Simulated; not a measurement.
Results of a calculation; reference values are marked as such.
Ionisation of the curium ion Cm2+, [Rn] 5f8, to Cm3+, [Rn] 5f7, under several functionals. Non-relativistic Kohn-Sham, spin-polarised, spherical densities, point nucleus; open shells are filled with parallel spins first (spin-orbit coupling, left out, can overturn this in heavy ions); a radial shooting solver on a logarithmic mesh with Libxc functionals.

| functional | E(Cm2+) (hartree) | Exc (hartree) | IE (eV) | -e(HOMO) (eV) | <r> HOMO (bohr) | IE error (eV) |
|---|---|---|---|---|---|---|
| SOGGA | -28390.6913 | -460.6817 | 27.672 | 20.504 | 1.176 | +7.572 |
| Tao-Mo meta-GGA | -28394.4899 | -464.5049 | 27.267 | 20.145 | 1.175 | +7.167 |
| XLYP | -28398.9622 | -468.9949 | 27.590 | 20.428 | 1.178 | +7.490 |
| MS2 meta-GGA | -28395.3461 | -465.3699 | 27.161 | 20.106 | 1.175 | +7.061 |
| BLYP | -28397.8559 | -467.8813 | 27.567 | 20.403 | 1.178 | +7.467 |
| LDA (Slater exchange, Perdew-Wang correlation) | -28386.3143 | -456.2714 | 28.137 | 20.946 | 1.174 | +8.037 |
| B86b exchange with PBE correlation | -28398.3613 | -468.4080 | 27.724 | 20.561 | 1.176 | +7.624 |

NIST Atomic Spectra Database: 20.1 eV (semi-empirical). Closest: MS2 meta-GGA. The Delta-SCF values span 0.98 eV, the total energies 12.65 hartree. The highest occupied level is 5f. Relativity is left out here, which matters for elements this heavy. Open shells are spherical and high-spin; term and fine-structure splittings are not resolved.

Run times: 14 timed runs behind this took 0.29 to 0.36 s of wall time each (median 0.34 s), on one thread (processor not recorded).
